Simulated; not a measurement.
def2 core potentials replace the inner electrons of Sn.

Level of theory: frozen-core CCSD(T)/def2-SVP // PBE0-D3(BJ)/def2-SVP.

Input:
```yaml
crystal:
  periodic: [false, false, false]
  atoms:
    - { symbol: C, position_ang: [-1.246206, 3.71277, -0.90642] }
    - { symbol: C, position_ang: [-1.762202, 2.611676, -0.349506] }
    - { symbol: C, position_ang: [-1.75228, 1.248108, -0.93743] }
    - { symbol: Sn, position_ang: [-0.265411, -0.106318, -0.113684] }
    - { symbol: N, position_ang: [-0.000688, 0.113358, 1.899701] }
    - { symbol: C, position_ang: [0.704744, -0.925238, 2.606157] }
    - { symbol: C, position_ang: [0.162444, 1.413947, 2.492559] }
    - { symbol: N, position_ang: [-0.72896, -2.085898, -0.225276] }
    - { symbol: C, position_ang: [-0.522875, -2.800441, -1.45613] }
    - { symbol: C, position_ang: [-1.786156, -2.612404, 0.594614] }
    - { symbol: N, position_ang: [1.429095, -0.006606, -1.253239] }
    - { symbol: C, position_ang: [2.566815, -0.771598, -0.812707] }
    - { symbol: C, position_ang: [1.776532, 1.18947, -1.970099] }
    - { symbol: H, position_ang: [-1.288718, 4.678511, -0.397373] }
    - { symbol: H, position_ang: [-0.767292, 3.689388, -1.890922] }
    - { symbol: H, position_ang: [-2.236147, 2.702781, 0.636067] }
    - { symbol: H, position_ang: [-1.551874, 1.265218, -2.01987] }
    - { symbol: H, position_ang: [-2.708589, 0.726675, -0.776789] }
    - { symbol: H, position_ang: [1.793959, -0.723925, 2.705245] }
    - { symbol: H, position_ang: [0.589743, -1.891139, 2.09067] }
    - { symbol: H, position_ang: [0.306836, -1.044453, 3.633753] }
    - { symbol: H, position_ang: [-0.36596, 2.187534, 1.916093] }
    - { symbol: H, position_ang: [-0.249594, 1.43406, 3.521476] }
    - { symbol: H, position_ang: [1.225462, 1.731635, 2.570219] }
    - { symbol: H, position_ang: [0.268123, -2.317483, -2.05061] }
    - { symbol: H, position_ang: [-0.206464, -3.844659, -1.261211] }
    - { symbol: H, position_ang: [-1.434787, -2.857395, -2.090839] }
    - { symbol: H, position_ang: [-1.575501, -3.65946, 0.890938] }
    - { symbol: H, position_ang: [-1.88817, -2.026688, 1.522222] }
    - { symbol: H, position_ang: [-2.777583, -2.619949, 0.08937] }
    - { symbol: H, position_ang: [2.241522, -1.693296, -0.303907] }
    - { symbol: H, position_ang: [3.190799, -1.079519, -1.67517] }
    - { symbol: H, position_ang: [3.233715, -0.219348, -0.114723] }
    - { symbol: H, position_ang: [2.390602, 1.905565, -1.38083] }
    - { symbol: H, position_ang: [0.875863, 1.729656, -2.301245] }
    - { symbol: H, position_ang: [2.359005, 0.945861, -2.880999] }
basis:
  gaussian: { orbitals: def2-SVP }
correlation:
  method: ccsd_t
```

Output:

```
Functional definition: HF
3284 factors; integrals over basis functions are off by at most 1.6e-3 eV
mean field evaluation 1: about -19868.1216 eV, gradient 5.2e1 eV
mean field evaluation 2: about -19868.1504 eV, gradient 5.2e1 eV
mean field evaluation 4: about -19876.0739 eV, gradient 7.4e0 eV
mean field evaluation 8: about -19876.2274 eV, gradient 8.9e-2 eV
mean field evaluation 16: about -19876.1908 eV, gradient 1.4e0 eV
mean field -19876.22744719 eV, -730.4378860933 hartree, gradient 2.2e-6 eV, S^2 0.000000; 0 other end points of the search recorded, 0 dependent functions left out
16 core orbitals not correlated
reference -19876.22744719 eV, -730.4378860933 hartree; 44, 44 occupied and 249, 249 virtual orbitals, 3284 factors
second order -52.02439229 eV of doubles, -0.00000000 eV of singles
cycle   1  -54.20117143 eV  change    -2.2e0 eV  update   1.6e-1
cycle   2  -55.66732895 eV  change    -1.5e0 eV  update   4.9e-2
cycle   3  -55.99557082 eV  change   -3.3e-1 eV  update   2.5e-2
cycle   4  -55.99553584 eV  change    3.5e-5 eV  update   6.6e-3
cycle   5  -55.99486776 eV  change    6.7e-4 eV  update   3.4e-3
cycle   6  -55.99584864 eV  change   -9.8e-4 eV  update   1.2e-3
cycle   7  -55.99528685 eV  change    5.6e-4 eV  update   5.4e-4
cycle   8  -55.99506391 eV  change    2.2e-4 eV  update   2.1e-4
cycle   9  -55.99508356 eV  change   -2.0e-5 eV  update   8.3e-5
perturbative correction -1.84843522 eV, -0.0679287413 hartree
Total energy: -19934.07096596 eV, -732.5635962006 hartree
```

Cost: about 2.3 core-hours (a rough figure).
